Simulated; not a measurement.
Hs4+, 104 electrons, occupied as [Rn] 5f14 6d4 (the NIST ground configuration). Method: Dirac Kohn-Sham, BLYP, spin-unpolarised, spherical densities, finite nucleus; open shells fill j = l - 1/2 first; Fermi nuclear charge, rms radius 5.97 fm (estimated from 0.836 A^(1/3) + 0.57 fm); computed with a radial shooting solver on a logarithmic mesh with Libxc functionals.

Radial electron density D(r) = 4 pi r^2 rho(r):

r (bohr),D(r) (e/bohr)
0.000542,29.38
0.0006309,35.12
0.0007345,41.79
0.0008619,49.89
0.001003,58.70
0.001168,68.66
0.00136,79.77
0.001583,91.97
0.001843,105.1
0.002146,119.0
0.002518,134.1
0.002931,148.1
0.003412,161.3
0.003973,172.8
0.004625,181.8
0.005384,187.4
0.006268,189.1
0.007355,186.5
0.008563,180.4
0.009968,172.4
0.0116,164.7
0.01351,160.1
0.01573,161.2
0.01831,169.4
0.02149,184.5
0.02501,201.1
0.02912,213.8
0.0339,216.9
0.03947,208.6
0.04594,193.2
0.05349,180.8
0.06277,181.5
0.07307,196.7
0.08507,214.5
0.09903,217.8
0.1153,198.6
0.1342,168.3
0.1562,149.8
0.1834,155.0
0.2135,168.0
0.2485,162.7
0.2893,131.7
0.3368,93.52
0.3921,70.53
0.4564,66.12
0.5356,66.83
0.6236,60.93
0.7259,49.07
0.8451,36.86
0.9838,27.28
1.145,19.98
1.333,13.99
1.565,8.825
1.822,5.158
2.121,2.706
2.469,1.254
2.874,0.4993
3.346,0.1637
3.895,0.04161
4.571,0.006925
5.321,0.0008519

D(r) has 5 maxima, at r = 0.00617, 0.0328, 0.0944, 0.224, 0.515 bohr, and minima at 0.0143, 0.0575, 0.163, 0.446 bohr, inside which lie 2.21, 10.61, 30.30, 63.57 electrons.

The calculation behind this needed 0.27 s of wall time on one thread (processor not recorded).
